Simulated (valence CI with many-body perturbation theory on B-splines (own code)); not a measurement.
Values are calculated unless marked as measured or tabulated.
**From CI to CI+MBPT in Cm75+**

Method: configuration interaction combined with many-body perturbation theory (CI+MBPT): three valence electrons over a frozen Dirac-Fock core [Ar], radial functions for each j: 9 s, 9 p, 10 d, 8 f, 5 g, 3 h, 1 i, with the one-electron correlation potential Σ1, the two-electron term Σ2, the three-electron term Σ3, Breit, model QED; selected CI, second order for the rest (own B-spline code, finite nucleus).

No measured spectrum was set against this ion. As an estimate, large intervals hold to a few tenths of a per cent, small ones and those within an open d or f shell to about a per cent. Only levels of the ground parity were solved; by the run's estimate the other parity begins above the list, which can be wrong where configurations are misplaced.

Each rung adds one term. CI alone is the Dirac-Coulomb CI over the frozen core; QED comes last and gives the full result, which names the levels. Energies are above (3d3/2^3) J=3/2 on the same rung, in cm⁻¹.

Levels are named by their leading jj configuration (3d3/2^4 stands for four electrons in 3d with j = 3/2), which in mixed levels can hold well under half, so a name can repeat and another be missing. Letters in brackets count levels of one name in rising energy.

```csv
Level,CI alone
(3d3/2^2 3d5/2) J=5/2 [a],1952770
(3d3/2^2 3d5/2) J=3/2,2015120
(3d3/2^2 3d5/2) J=9/2,2076860
(3d3/2^2 3d5/2) J=7/2,2084500
(3d3/2^2 3d5/2) J=1/2,2082080
(3d3/2^2 3d5/2) J=5/2 [b],2367130
```

Question: What do these energies become with core correlation, Breit and QED?

Answer: (3d3/2^2 3d5/2) J=5/2 [a] 1926680 (-26085); (3d3/2^2 3d5/2) J=3/2 1993430 (-21688); (3d3/2^2 3d5/2) J=9/2 2020050 (-56815); (3d3/2^2 3d5/2) J=7/2 2036310 (-48189); (3d3/2^2 3d5/2) J=1/2 2053810 (-28275); (3d3/2^2 3d5/2) J=5/2 [b] 2338440 (-28689).

Question: How does the ionisation energy move along the ladder, and which term matters most?

Answer: CI alone 9820.0, + Σ1 9822.9, + Σ2 9829.5, + Σ3 9829.5, + Breit 9816.6, + QED 9817.1 eV. The largest step is Breit, -12.9 eV. NIST lists 9820 ± 100 eV (theoretical).

Cost: the run behind this needed 32 s of wall time on one thread of Arm Neoverse V1. The host was shared with other jobs.
